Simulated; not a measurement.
Results of a calculation; reference values are marked as such.
The thallium ion Tl2+, 79 electrons, occupied as [Xe] 4f14 5d10 6s0.75 6d0.25 (fractional occupations, a model configuration). Level of theory: Dirac Kohn-Sham, LDA (Slater exchange, Perdew-Wang correlation), spin-unpolarised, spherical densities, point nucleus; open shells fill j = l - 1/2 first (a radial shooting solver on a logarithmic mesh with Libxc functionals).

Spin-orbit splittings of the eigenvalues, e(l+1/2) - e(l-1/2), with zeta = 2 splitting/(2l+1) and mean radii in bohr:

[
 {"shell": "2p", "occ.": "6", "splitting (eV)": "2064", "zeta (eV)": "1376", "<r> j=l-1/2": "0.05591", "<r> j=l+1/2": "0.06470"},
 {"shell": "3p", "occ.": "6", "splitting (eV)": "458.7", "zeta (eV)": "305.8", "<r> j=l-1/2": "0.1675", "<r> j=l+1/2": "0.1836"},
 {"shell": "3d", "occ.": "10", "splitting (eV)": "98.02", "zeta (eV)": "39.21", "<r> j=l-1/2": "0.1596", "<r> j=l+1/2": "0.1644"},
 {"shell": "4p", "occ.": "6", "splitting (eV)": "111.8", "zeta (eV)": "74.52", "<r> j=l-1/2": "0.3932", "<r> j=l+1/2": "0.4278"},
 {"shell": "4d", "occ.": "10", "splitting (eV)": "20.85", "zeta (eV)": "8.341", "<r> j=l-1/2": "0.4336", "<r> j=l+1/2": "0.4448"},
 {"shell": "4f", "occ.": "14", "splitting (eV)": "4.603", "zeta (eV)": "1.315", "<r> j=l-1/2": "0.4645", "<r> j=l+1/2": "0.4711"},
 {"shell": "5p", "occ.": "6", "splitting (eV)": "20.45", "zeta (eV)": "13.64", "<r> j=l-1/2": "0.9402", "<r> j=l+1/2": "1.035"},
 {"shell": "5d", "occ.": "10", "splitting (eV)": "2.280", "zeta (eV)": "0.9121", "<r> j=l-1/2": "1.332", "<r> j=l+1/2": "1.381"},
 {"shell": "6p", "occ.": "0", "splitting (eV)": "2.074", "zeta (eV)": "1.383", "<r> j=l-1/2": "2.672", "<r> j=l+1/2": "2.941"},
 {"shell": "6d", "occ.": "0.25", "splitting (eV)": "0.1641", "zeta (eV)": "0.06565", "<r> j=l-1/2": "4.571", "<r> j=l+1/2": "4.671"}
]

The run behind this took 0.2 s (wall time) on one thread (processor not recorded).
